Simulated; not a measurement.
CH5FGeTeZn, SMILES `[CH3][Zn][Te][GeH2][F]`. The species carries charge 0 and has multiplicity 1. Te takes the def2 core potential. The structure was optimised at the PBE0-D4/def2-TZVP level. It is one conformer, not always the lowest.

```xyz
10

C     0.055    1.154   -2.114
Zn    0.396   -0.275   -0.841
Te    1.076   -2.364    0.437
Ge   -0.132   -1.063    2.217
F    -0.595    0.396    1.292
H     0.959    1.407   -2.670
H    -0.718    0.856   -2.826
H    -0.288    2.040   -1.576
H    -1.471   -1.635    2.707
H     0.719   -0.516    3.374
```

(1) What is the dipole moment at B3LYP/def2-TZVPP? (Best estimate.)

(2) And with PBE, r2SCAN, ωB97M-V? (Estimate.)

(3) Give the Mulliken charges with B3LYP, ωB97M-V, r2SCAN in def2-TZVPP. (An estimate is asked.)

Results:

(1) The calculation gave: 0.69 D, with components (-0.02, -0.33, 0.61) D in this frame, pointing from negative to positive charge.

(2) Computed: PBE 0.60 D, r2SCAN 0.67 D, ωB97M-V 0.77 D.

(3) The program gave:
```tsv
atom	B3LYP	ωB97M-V	r2SCAN
C1	-0.45	-0.53	-0.38
Zn2	0.35	0.40	0.35
Te3	-0.26	-0.25	-0.29
Ge4	0.46	0.38	0.49
F5	-0.40	-0.39	-0.39
H6	0.10	0.12	0.08
H7	0.10	0.12	0.08
H8	0.11	0.13	0.09
H9	0.00	0.02	-0.01
H10	0.00	0.02	-0.01
```

B3LYP here is the variant with VWN-RPA as its local correlation; programs differ in this.

Wall-clock times of runs on this molecule (10 atoms): PBE0-D4/def2-TZVPP single point, 1.9 s; B97M-V/def2-TZVPP single point, 2.6 s; wB97M-V/def2-TZVPP single point, 3.1 s; PBE0-D4/def2-TZVP relaxation, 21 s; PBE0-D4/def2-TZVP vibrational analysis, 82 s. They ran on one NVIDIA H100 GPU, with 2 threads of AMD EPYC 7R13. The hosts and some GPUs were shared with other jobs. The program was a development build.
